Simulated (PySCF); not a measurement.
Cartesian coordinates in Å; atom numbers follow the order of the lines, from 1:
```xyz
24

In    0.007    0.027   -1.698
N     0.001   -0.031    0.718
C     0.993    0.534    1.408
C     1.014    0.555    2.799
C    -0.040   -0.037    3.490
C    -1.073   -0.628    2.766
C    -1.010   -0.601    1.376
H     1.800    0.978    0.818
H     1.845    1.027    3.326
H    -0.056   -0.040    4.583
H    -1.917   -1.106    3.265
H    -1.791   -1.057    0.761
C     2.185    0.077   -1.902
H     2.475   -0.123   -2.946
H     2.661   -0.695   -1.276
H     2.605    1.058   -1.629
C    -1.111    1.888   -1.934
H    -2.098    1.821   -1.450
H    -1.276    2.112   -3.000
H    -0.567    2.739   -1.493
C    -1.058   -1.866   -1.962
H    -2.129   -1.772   -1.719
H    -0.625   -2.660   -1.332
H    -0.990   -2.202   -3.009
```

Geometry: PBE0-D3(BJ)/def2-SVP; GIAO absolute shieldings from PySCF 2.14, gas phase, scalar relativity only through the core potential, averaged over equivalent atoms.

At KT2/pcSseg-1 (def2-TZVP on In) (273 basis functions, 100 s wall time on 1 thread of an INTEL XEON PLATINUM 8581C, shared host):
```json
{"atoms": "N2", "σ (ppm)": "-39.3"}
{"atoms": "C3/C7", "σ (ppm)": "40.0"}
{"atoms": "C5", "σ (ppm)": "51.6"}
{"atoms": "C4/C6", "σ (ppm)": "63.0"}
{"atoms": "C13/C17/C21", "σ (ppm)": "192.0"}
{"atoms": "H8/H12", "σ (ppm)": "22.77"}
{"atoms": "H10", "σ (ppm)": "23.67"}
{"atoms": "H9/H11", "σ (ppm)": "24.06"}
{"atoms": "H14/H15/H16/H18/H19/H20/H22/H23/H24", "σ (ppm)": "31.40"}
```

What do these become at PBE0/pcSseg-1 (def2-TZVP on In)?

Results:


```tsv
atoms	σ at PBE0/pcSseg-1 (def2-TZVP on In)	change
N2	-57.5	-18.2
C3/C7	29.5	-10.5
C5	40.2	-11.4
C4/C6	54.5	-8.5
C13/C17/C21	195.3	+3.3
H8/H12	22.58	-0.19
H10	23.38	-0.29
H9/H11	23.81	-0.25
H14/H15/H16/H18/H19/H20/H22/H23/H24	31.57	+0.17
```

The largest change is at N2 (nitrogen bonded to 2 C, In). Cost: 273 basis functions, 110 s wall time on 1 thread of an INTEL XEON PLATINUM 8581C, shared host. The order of the carbon signals is the same at both levels.

In is described by an effective core potential, so it has no shielding of its own here; spin–orbit effects on the atoms bonded to it, which can be large, are absent, and the values of these neighbours are rough.

Hardware for the timed runs behind this: one thread of Intel Xeon Platinum 8581C. The machines were shared with other jobs.
